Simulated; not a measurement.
Program: an electronic-structure code. Geometries: PBE0-D4/def2-TZVP. ΔE: electronic, gas phase. CCSD(T)/CBS is the MP2 limit (def2-TZVPP, def2-QZVPP) plus CCSD(T) − MP2 in def2-TZVPP, frozen cores. Functionals use def2-TZVPP. HSE06 is defined as in plane-wave codes. For Br outer-core shells are correlated without core-valence functions, which leaves a few kJ/mol of doubt a bond. Scalar relativity is left out up to krypton. One conformer a species, not always the lowest.

Reaction (formal exchange of groups at a B–C bond): `CB(N)Br` + `CC(N)CN` → `NB(N)Br` + `CCC(C)N`

`CB(N)Br`:

Cartesian coordinates in Å:
```
C -1.074 -0.403 -0.359
B 0.330 -0.203 0.292
N 1.129 0.915 0.105
Br 1.041 -1.602 1.455
H -1.086 -1.308 -0.973
H -1.377 0.440 -0.986
H -1.837 -0.548 0.411
H 2.032 1.026 0.532
H 0.843 1.684 -0.477
```

`CC(N)CN`:

```xyz
15

C    -0.230   -0.973    1.109
C     0.489   -0.429   -0.110
N     1.410    0.624    0.308
C    -0.475    0.162   -1.143
N    -1.282    1.279   -0.696
H    -0.953   -1.741    0.824
H    -0.756   -0.174    1.636
H     0.475   -1.425    1.812
H     1.008   -1.269   -0.602
H     2.024    0.885   -0.455
H     1.996    0.310    1.071
H     0.115    0.490   -2.008
H    -1.136   -0.630   -1.509
H    -1.997    0.967   -0.051
H    -0.688    1.924   -0.185
```

`NB(N)Br`:

Cartesian coordinates in Å:
```
N -0.325 0.336 1.187
B -0.086 -0.352 -0.010
N 0.459 0.214 -1.171
Br -0.547 -2.252 -0.065
H -0.717 -0.116 1.992
H -0.122 1.312 1.314
H 0.610 -0.322 -2.004
H 0.727 1.180 -1.242
```

`CCC(C)N`:

```xyz
16

C    -1.487    1.273   -0.329
C    -0.804    0.143    0.421
C     0.672   -0.040    0.062
C     1.304   -1.126    0.913
N     0.930   -0.339   -1.340
H    -1.501    1.094   -1.407
H    -2.525    1.391   -0.010
H    -0.978    2.226   -0.155
H    -1.328   -0.802    0.231
H    -0.881    0.324    1.499
H     1.187    0.906    0.276
H     0.824   -2.092    0.720
H     1.194   -0.909    1.978
H     2.365   -1.226    0.682
H     0.473   -1.207   -1.601
H     0.554    0.384   -1.941
```

(1) Is it downhill or uphill in electronic energy at CCSD(T)/CBS, and by how much? (Estimate.)

(2) What do these levels give: BLYP-D4, r2SCAN-D4, r2SCAN0-D4, ωB97M-V, PBE, HSE06, BHLYP, CAM-B3LYP, CCSD/def2-TZVPP, HF/def2-QZVPP, MP2/CBS(def2), CCSD/CBS(def2)? (An estimate is asked.)

Largest T1 diagnostic among the species: 0.009.

Answers

(1) The program gave: Downhill: ΔE = -25.7 kcal/mol.

(2) The program gave: BLYP-D4 -25.0, r2SCAN-D4 -25.5, r2SCAN0-D4 -26.1, ωB97M-V -25.5, PBE -24.4, HSE06 -25.2, BHLYP -26.7, CAM-B3LYP -26.3, CCSD/def2-TZVPP -25.4, HF/def2-QZVPP -27.4, MP2/CBS(def2) -26.6, CCSD/CBS(def2) -26.0 kcal/mol.

In def2-TZVPP, CCSD(T) changes the Hartree–Fock value by +2.1 kcal/mol (the triples alone add +0.4 kcal/mol) and MP2 changes it by +1.2 kcal/mol. From PBE to PBE0 (25 % exact exchange), in def2-TZVPP and without D4, ΔE moves by −0.8 kcal/mol.

Wall-clock times of runs on species here (8 to 16 atoms): BLYP-D4/def2-TZVPP single point (4 runs), 1.4 to 3.4 s each on 2 to 4 threads; r2SCAN-D4/def2-TZVPP single point (4 runs), 2.6 to 6.5 s each on 2 to 4 threads; B97M-V/def2-TZVPP single point (4 runs), 4.4 to 11 s each on 2 to 4 threads; PBE0-D4/def2-TZVP relaxation (4 runs), 14 to 31 s each on 2 to 4 threads; CCSD(T)/def2-QZVPP single point, 29 s on one NVIDIA H100 GPU, with 2 threads; PBE0-D4/def2-TZVP vibrational analysis (4 runs), 79 s to 4 min each on 2 to 4 threads. They ran on various AMD EPYC and Intel Xeon processors (where recorded). Some hosts and some GPUs were shared, and the program was a development build.
